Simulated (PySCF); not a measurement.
# Computed structure and properties of Dy(NC)2

System: Dy(NC)2 (singlet in the valence; each metal's 4f electrons, 10 of them, lie in its core potential, out of spins and levels); start: template (C2v). Method: PySCF 2.14.0, RKS PBE0, Dy lcecp-0-SVP with ECP56, N def2-SVP, C def2-SVP; non-relativistic Hamiltonian with scalar-relativistic core potentials where named; density fitting; no spin-orbit coupling.

Input of the relaxation:

```python
mol = gto.M(atom='''
Dy     0.00000     0.00000    -0.29764
N      2.26440    -0.00000     0.71576
C      3.34140    -0.00000     1.19776
N     -2.26440     0.00000     0.71576
C     -3.34140     0.00000     1.19776''',
    basis={'Dy': 'lcecp-0-SVP', 'N': 'def2-SVP', 'C': 'def2-SVP'},
    ecp={'Dy': 'lcecp-0-SVP'},
    charge=0, spin=0)
mf = dft.RKS(mol, xc='PBE0')
mf.grids.atom_grid = (50, 194)  # f atoms: unpruned, at least (60, 302)
mf = mf.density_fit()  # fitting sets: Dy AutoAux, N def2-universal-JKFIT, C def2-universal-JKFIT
mf.conv_tol = 1e-08; mf.max_cycle = 55
mf.kernel(dm0)  # dm0: converged density of the start geometry
# quasi-Newton relaxation in Cartesian coordinates to a largest gradient under 0.00045 Eh/bohr, steps kept in the point group
```

Run from Python with OMP_NUM_THREADS=2; the lines above give its settings. Where DIIS fails, smearing, a level shift and second-order steps follow.
It took 2.7 min on 2 threads of Arm Neoverse V1 (shared host), from the converged density of the start.

Course of the relaxation:

```
step  energy above end (eV)  largest force component within the symmetry (eV/Å)
   0                 0.3146                                               1.328
   1                 0.1893                                               0.723
   2                 0.1252                                               0.701
   3                 0.1111                                               0.101
   4                 0.1104                                               0.033
   5                 0.1082                                               0.048
   6                 0.1070                                               0.595
   7                 0.1053                                               0.086
  50                 0.0029                                               0.052
  51                 0.0016                                               0.185
  52                 0.0006                                               0.159
  53                 0.0002                                               0.010
  54                 0.0000                                               0.044
  55                 0.0000                                               0.005
```
(The steps between are left out.)

Relaxed geometry (C2v):

```xyz
5

Dy    0.0000    0.0000    0.5232
N     2.2989    0.0000    1.3086
C     2.6846    0.0000    0.1945
N    -2.2989    0.0000    1.3086
C    -2.6846    0.0000    0.1945
```

```tsv
contact	Å
Dy1–N2 (NC)	2.429
Dy1–N4 (NC)	2.429
```

On the finer grid (75, 302):

- HOMO: not given (4f levels lie in the core)
- LUMO: not given (4f levels lie in the core)
- Dipole about the centre of mass: 1.19 D
- Set of Mulliken populations of Dy1 outside the core potential: s 2.31, p 6.23, d 0.52, f 0.02
- D3(BJ) dispersion energy (not in the energies): -0.099 eV

| atom | Mulliken (e) | Löwdin (e) | spin (e) |
| --- | --- | --- | --- |
| Dy1 | 0.92 | 0.72 | 0.00 |
| N2 | -0.30 | -0.20 | 0.00 |
| C3 | -0.16 | -0.17 | 0.00 |
| N4 | -0.30 | -0.20 | 0.00 |
| C5 | -0.16 | -0.17 | 0.00 |

The 4f levels lie in the core potential and are missing. Their spin isn't counted.

On the grid (50, 194), as all that follows. Harmonic modes: 1 unstable but soft, so probably a saddle point, though modes this soft are near the noise (counted below −25 cm⁻¹); lowest -28 cm⁻¹ (negative: unstable), highest 2166 cm⁻¹, zero-point energy 0.333 eV.

Taking off one NC (charge -1, singlet; the rest: singlet) in vacuum, both parts rigid, costs 7.51 eV; the small basis without counterpoise inflates it. Most of it is the attraction of opposite charges; other ways to part are cheaper, and one spin state was tried for the rest.

Rigid scan of NC along the line from its metal:

```tsv
distance to N2 (Å)	energy (eV)
2.13	0.568
2.23	0.220
2.33	0.048
2.43	0.000
2.53	0.039
2.63	0.136
2.83	0.437
3.13	0.992
3.53	1.731
4.03	2.526
```

One start shape was tried, so this needn't be the lowest isomer.

An lcecp potential fixes the number of 4f electrons, so in runs with it no electron can move into or out of that shell; real Dy(II) is rare or takes another configuration.
